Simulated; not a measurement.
Ir+, configuration [Xe] 4f14 5d6 6s2 (not the ground configuration). All-electron calculation, scalar-relativistic Kohn-Sham, LDA (Slater exchange, Perdew-Zunger correlation), spin-polarised, spherical densities, point nucleus; open shells are filled with parallel spins first (spin-orbit coupling, left out, can overturn this in heavy ions). Program: a radial shooting solver on a logarithmic mesh with Libxc functionals.

Radial electron density D(r) = 4 pi r^2 rho(r):

| r (bohr) | D(r) (e/bohr) | spin D(r) |
|---|---|---|
| 0.002527 | 33.74 | -0.0000232 |
| 0.002942 | 40.66 | -0.0000299 |
| 0.003425 | 48.49 | -0.0000388 |
| 0.003988 | 57.13 | -0.0000512 |
| 0.004642 | 66.36 | -0.0000685 |
| 0.005404 | 75.84 | -0.0000933 |
| 0.006241 | 84.59 | -0.000127 |
| 0.007266 | 92.98 | -0.000178 |
| 0.008459 | 99.81 | -0.000252 |
| 0.009847 | 104.4 | -0.000354 |
| 0.01146 | 106.2 | -0.000490 |
| 0.01335 | 105.2 | -0.000651 |
| 0.01541 | 102.1 | -0.000794 |
| 0.01794 | 97.86 | -0.000838 |
| 0.02089 | 94.63 | -0.000549 |
| 0.02432 | 94.66 | 0.000533 |
| 0.02831 | 99.74 | 0.00326 |
| 0.03269 | 109.5 | 0.00867 |
| 0.03806 | 123.1 | 0.0195 |
| 0.04431 | 135.9 | 0.0384 |
| 0.05158 | 143.0 | 0.0687 |
| 0.06005 | 140.8 | 0.113 |
| 0.06991 | 130.3 | 0.170 |
| 0.08074 | 118.2 | 0.228 |
| 0.09399 | 111.1 | 0.279 |
| 0.1094 | 114.6 | 0.295 |
| 0.1274 | 125.4 | 0.253 |
| 0.1483 | 132.3 | 0.153 |
| 0.1726 | 124.9 | 0.0335 |
| 0.1994 | 104.8 | -0.0264 |
| 0.2321 | 81.75 | 0.0401 |
| 0.2702 | 70.73 | 0.248 |
| 0.3146 | 74.73 | 0.493 |
| 0.3662 | 82.86 | 0.599 |
| 0.4229 | 82.22 | 0.471 |
| 0.4923 | 69.25 | 0.173 |
| 0.5732 | 50.43 | -0.0307 |
| 0.6673 | 34.61 | 0.144 |
| 0.7768 | 25.31 | 0.794 |
| 0.9043 | 20.53 | 1.74 |
| 1.044 | 17.19 | 2.56 |
| 1.216 | 13.43 | 3.04 |
| 1.415 | 9.677 | 2.99 |
| 1.648 | 6.601 | 2.50 |
| 1.918 | 4.433 | 1.80 |
| 2.233 | 2.963 | 1.12 |
| 2.579 | 1.961 | 0.613 |
| 3.002 | 1.169 | 0.265 |
| 3.495 | 0.6112 | 0.0857 |
| 4.069 | 0.2686 | 0.0159 |
| 4.737 | 0.09567 | -0.00152 |
| 5.515 | 0.02663 | -0.00229 |
| 6.369 | 0.006111 | -0.000914 |
| 7.414 | 0.0009446 | -0.000204 |
| 8.632 | 0.0001013 | -0.0000286 |

D(r) has 4 maxima, at r = 0.0116, 0.0537, 0.149, 0.390 bohr, and minima at 0.0226, 0.0963, 0.277 bohr, inside which lie 1.90, 11.01, 29.94 electrons.

Timing: the calculation behind this needed 0.33 s on one thread (processor not recorded).
